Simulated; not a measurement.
Born–Oppenheimer molecular dynamics of CH₆BFN₂O (12 atoms, charge 0, multiplicity 1). It goes on from the last frame of an earlier run, with new velocities.

Method: UKS revPBE/STO-3G.

```yaml
ensemble: NVT, Langevin thermostat
time_step: 1 fs
steps_asked: 332
set_temperature: 2000 K
friction: 0.01 /fs
seed: 52878
```

Frames 10 fs apart, positions in Å.

Velocities at 0.0 fs (Å/ps):

```
N 0.66 -2.31 -7.13
B 28.33 -17.73 -17.46
O -6.94 -19.55 14.80
N -13.28 6.82 -10.23
C 9.67 8.20 -5.00
F -2.96 15.85 14.21
H -43.09 11.38 -38.80
H -32.44 6.31 -29.30
H -39.75 -22.91 8.80
H 8.45 56.33 -3.92
H 14.20 0.35 28.74
H 14.93 -10.20 19.65
```

```xyz
12
Properties=species:S:1:pos:R:3 time_fs=0.0 energy_less_start_eV=0.000 T=1833
N -0.533 -1.255 0.774
B 0.658 -0.490 0.594
O 1.824 -0.911 1.350
N 0.597 0.694 -0.357
C -0.627 0.806 -1.150
F -1.821 0.731 -0.346
H -0.681 -2.019 1.440
H -1.424 -0.795 0.509
H 2.593 -0.363 0.981
H 0.911 1.646 -0.029
H -0.695 -0.084 -1.903
H -0.774 1.792 -1.679
12
Properties=species:S:1:pos:R:3 time_fs=10.0 energy_less_start_eV=1.310 T=1202
N -0.566 -1.228 0.687
B 0.775 -0.632 0.412
O 1.709 -1.058 1.435
N 0.528 0.731 -0.356
C -0.616 0.890 -1.184
F -1.851 0.818 -0.250
H -0.762 -2.051 1.245
H -1.316 -0.715 0.223
H 2.614 -0.583 1.167
H 0.844 1.697 -0.024
H -0.698 -0.124 -1.829
H -0.453 1.842 -1.814
12
Properties=species:S:1:pos:R:3 time_fs=20.0 energy_less_start_eV=1.242 T=1202
N -0.620 -1.186 0.559
B 0.665 -0.663 0.429
O 1.559 -1.126 1.412
N 0.571 0.696 -0.284
C -0.730 0.922 -1.098
F -1.805 0.886 -0.222
H -0.862 -2.138 0.870
H -1.422 -0.640 0.281
H 2.614 -0.923 1.428
H 1.079 1.576 0.143
H -0.943 0.041 -1.948
H -0.773 1.921 -1.767
12
Properties=species:S:1:pos:R:3 time_fs=30.0 energy_less_start_eV=0.983 T=1361
N -0.774 -1.258 0.412
B 0.516 -0.541 0.574
O 1.460 -1.160 1.409
N 0.609 0.577 -0.353
C -0.731 0.989 -1.045
F -1.825 0.939 -0.133
H -0.931 -2.248 0.678
H -1.437 -0.534 0.527
H 2.331 -0.829 0.921
H 1.063 1.568 -0.142
H -0.990 0.279 -1.994
H -0.655 2.119 -1.292
12
Properties=species:S:1:pos:R:3 time_fs=40.0 energy_less_start_eV=1.831 T=1418
N -0.834 -1.317 0.334
B 0.276 -0.531 0.741
O 1.442 -1.126 1.391
N 0.565 0.462 -0.536
C -0.682 1.068 -0.964
F -1.857 0.970 -0.011
H -0.937 -2.117 1.049
H -1.708 -0.872 0.335
H 2.228 -0.682 0.960
H 1.348 1.192 -0.235
H -0.985 0.781 -2.042
H -0.405 2.152 -1.203
12
Properties=species:S:1:pos:R:3 time_fs=50.0 energy_less_start_eV=1.663 T=1599
N -0.909 -1.476 0.405
B 0.267 -0.494 0.613
O 1.354 -0.985 1.395
N 0.601 0.268 -0.572
C -0.685 1.192 -0.880
F -1.733 0.998 0.101
H -1.236 -1.990 1.310
H -1.586 -0.875 -0.009
H 2.100 -0.418 1.157
H 1.239 1.107 -0.330
H -1.198 0.729 -1.729
H -0.565 2.264 -0.826
12
Properties=species:S:1:pos:R:3 time_fs=60.0 energy_less_start_eV=1.576 T=1870
N -0.923 -1.591 0.490
B 0.310 -0.700 0.504
O 1.265 -0.790 1.457
N 0.541 0.285 -0.664
C -0.697 1.214 -0.844
F -1.537 1.022 0.237
H -1.600 -1.656 1.324
H -1.559 -1.060 -0.153
H 1.936 -0.124 1.571
H 1.513 0.724 -0.525
H -1.105 1.137 -1.811
H -0.214 2.163 -1.008
12
Properties=species:S:1:pos:R:3 time_fs=70.0 energy_less_start_eV=1.967 T=1265
N -0.924 -1.614 0.476
B 0.322 -0.826 0.378
O 1.172 -0.699 1.616
N 0.418 0.223 -0.657
C -0.597 1.281 -0.854
F -1.405 1.100 0.375
H -1.304 -1.223 1.353
H -1.449 -1.286 -0.415
H 1.506 0.254 1.470
H 1.252 0.741 -0.766
H -1.341 1.189 -1.607
H -0.142 2.273 -0.749
12
Properties=species:S:1:pos:R:3 time_fs=80.0 energy_less_start_eV=1.873 T=1638
N -0.850 -1.609 0.481
B 0.340 -0.775 0.424
O 1.068 -0.612 1.606
N 0.396 0.160 -0.662
C -0.609 1.327 -0.724
F -1.306 1.258 0.482
H -1.426 -1.127 1.182
H -1.660 -1.668 -0.258
H 1.502 0.305 1.343
H 1.322 0.438 -0.900
H -1.182 1.271 -1.711
H -0.033 2.322 -0.942
12
Properties=species:S:1:pos:R:3 time_fs=90.0 energy_less_start_eV=1.764 T=1486
N -0.858 -1.611 0.571
B 0.238 -0.642 0.497
O 1.053 -0.506 1.609
N 0.473 0.190 -0.746
C -0.567 1.354 -0.640
F -1.234 1.357 0.584
H -1.589 -1.785 1.352
H -1.043 -1.877 -0.446
H 2.000 -0.119 1.688
H 1.377 0.513 -1.095
H -1.381 1.169 -1.482
H 0.114 2.382 -0.688
12
Properties=species:S:1:pos:R:3 time_fs=100.0 energy_less_start_eV=2.186 T=1557
N -0.802 -1.608 0.658
B 0.200 -0.520 0.612
O 1.035 -0.447 1.740
N 0.462 0.164 -0.807
C -0.475 1.350 -0.612
F -1.139 1.409 0.697
H -1.351 -2.425 1.300
H -1.155 -1.832 -0.320
H 1.913 -0.421 1.110
H 1.399 0.697 -0.658
H -1.405 1.529 -1.362
H 0.113 2.442 -0.778
12
Properties=species:S:1:pos:R:3 time_fs=110.0 energy_less_start_eV=2.204 T=1419
N -0.765 -1.614 0.696
B 0.087 -0.567 0.701
O 1.030 -0.392 1.815
N 0.394 0.132 -0.759
C -0.505 1.472 -0.560
F -0.983 1.405 0.779
H -0.580 -2.248 1.692
H -1.521 -1.759 -0.010
H 1.982 -0.337 1.347
H 1.383 0.501 -0.503
H -1.141 1.390 -1.566
H 0.332 2.333 -0.653
```

Of the whole run (332 fs, mean temperature of the second half 1819 K): A run of 0.33 ps of so small a system gives no equilibrium averages. Limits of this set-up: minimal basis.

The run took 17 min on 1 thread of Arm Neoverse V2, with other jobs on the host, peak memory 0.12 GiB.
